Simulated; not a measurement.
Program: an electronic-structure code. Geometries: PBE0-D4/def2-TZVP. ΔE: electronic, gas phase. CBS: MP2 limit from def2 TZ/QZ plus the TZ coupled-cluster correction, frozen cores. This one scheme is used for every species. DFT in def2-TZVPP. Each species was taken in one conformer, which may not be the lowest.

Reaction (ligand exchange at the Al–C bond): `N=[CH][Al]([SH])[Cl]` + HCl → `[SH][Al]([Cl])[Cl]` + `C=N`

`N=[CH][Al]([SH])[Cl]`:

Z-matrix (Å, degrees):
```
C
Al 1 1.968
N 1 1.273 2 122.8
H 1 1.097 2 122.1 3 180.0
Cl 2 2.093 1 123.3 3 -179.7
S 2 2.174 1 116.2 3 0.3
H 3 1.024 1 112.4 2 -0.0
H 6 1.345 2 91.9 1 -179.9
```

HCl:

```xyz
2

Cl    0.125    0.390   -0.491
H    -0.125   -0.390    0.491
```

`[SH][Al]([Cl])[Cl]`:

Cartesian coordinates in Å:
```
S 0.911 -0.192 1.447
Al -0.362 0.313 -0.220
Cl -1.596 1.976 -0.075
Cl -0.368 -0.837 -1.954
H 1.414 -1.261 0.802
```

`C=N`:

Cartesian coordinates in Å:
```
C 0.207 0.217 0.250
N -0.848 -0.367 -0.119
H 1.149 0.224 -0.310
H 0.202 0.764 1.195
H -0.710 -0.838 -1.015
```

```json
{"level": "BLYP-D4", "ΔE (eV)": "-1.62"}
{"level": "PBE0-D4", "ΔE (eV)": "-1.69"}
```

What does CCSD(T)/CBS give? (Estimate.)

The program gave: -1.73 eV. The listed levels differ from it by 0.11, 0.04 eV.

Largest T1 diagnostic among the species: 0.012.

Leaving LDA and LC-ωPBE aside and taking each functional with its dispersion term where it has one, the values, not all of them listed here, spread over 0.20 eV, from BHLYP-D4 to revPBE-D4. LDA lies +0.05 eV from PBE without D4. From r2SCAN to r2SCAN0 (25 % exact exchange), in def2-TZVPP and without D4, ΔE moves by −0.05 eV.

CCSD(T)/CBS has its own doubt, a few kJ/mol and more with outer-core shells, so smaller differences from it don't rank the levels.

Wall-clock times of runs on species here (2 to 8 atoms): BLYP-D4/def2-TZVPP single point (4 runs), 0.2 to 1.4 s each; PBE0-D4/def2-TZVPP single point (4 runs), 0.2 to 2 s each; PBE-D4/def2-TZVPP single point (4 runs), 0.25 to 1.8 s each; LC-wPBE/def2-TZVPP single point (2 runs), 1.4 to 1.7 s each; PBE0-D4/def2-TZVP relaxation (4 runs), 0.65 to 26 s each; PBE0-D4/def2-TZVP vibrational analysis (4 runs), 1.5 to 82 s each. They ran on 2 to 4 threads of AMD EPYC 9R45 or Arm Neoverse V2 (where recorded). Some hosts were shared with other jobs. The program was a development build.
